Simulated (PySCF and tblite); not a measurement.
The numbers below are computed, except where a source is named.
3 regioisomers of C₈H₄F₂O₂:

| isomer | SMILES |
| --- | --- |
| A | [cH:1]1[cH:2][o:3][c:4](-[c:7]2[o:8][cH:9][cH:10][c:11]2[F:12])[c:5]1[F:6] |
| B | [c:1]1([F:2])[cH:3][o:4][c:5](-[c:7]2[o:8][cH:9][c:10]([F:11])[cH:12]2)[cH:6]1 |
| C | [cH:1]1[cH:2][o:3][c:4](-[c:7]2[o:8][cH:9][c:10]([F:11])[cH:12]2)[c:5]1[F:6] |

Protocol: conformer search, at most 7 conformers an isomer, GFN2-xTB geometries, energies PBE0/pcSseg-1 (D3(BJ) added where defined), GIAO shieldings PBE0/pcSseg-1, weights at 298.15 K with GFN2-xTB thermal terms. Programs: PySCF with density fitting and tblite.

What shifts does each isomer give (ppm)?


A: ¹H (against TMS): 7.31 (H2/H9, 2H), 6.64 (H1/H10, 2H). ¹³C (against TMS): 158.7 (C5/C11), 143.5 (C2/C9), 136.1 (C4/C7), 110.8 (C1/C10). ¹⁹F (against CFCl3): -173.3 (F6/F12).

B: ¹H (against TMS): 7.48 (H3/H9, 2H), 6.89 (H6/H12, 2H). ¹³C (against TMS): 165.9 (C1/C10), 150.4 (C5/C7), 131.1 (C3/C9), 105.0 (C6/C12). ¹⁹F (against CFCl3): -178.4 (F2/F11).

C: ¹H (against TMS): 7.51 (H9, 1H), 7.29 (H2, 1H), 6.81 (H12, 1H), 6.65 (H1, 1H). ¹³C (against TMS): 166.0 (C10), 160.4 (C5), 148.6 (C7), 143.7 (C2), 137.7 (C4), 130.2 (C9), 110.9 (C1), 104.2 (C12). ¹⁹F (against CFCl3): -172.6 (F6), -179.7 (F11).

Unscaled ¹⁹F shifts at such levels can be off by tens of ppm; differences between conformers or isomers are more reliable. Shifts are unscaled: against experiment ¹³C can be off by 15 ppm or more and ¹H by 0.8 ppm.

Timing: the calculation behind this (16 atoms in its input) took 5.1 min of wall time on one thread of Arm Neoverse V1, with a peak memory of 1.3 GiB. The host was shared with other jobs, which can slow a run.
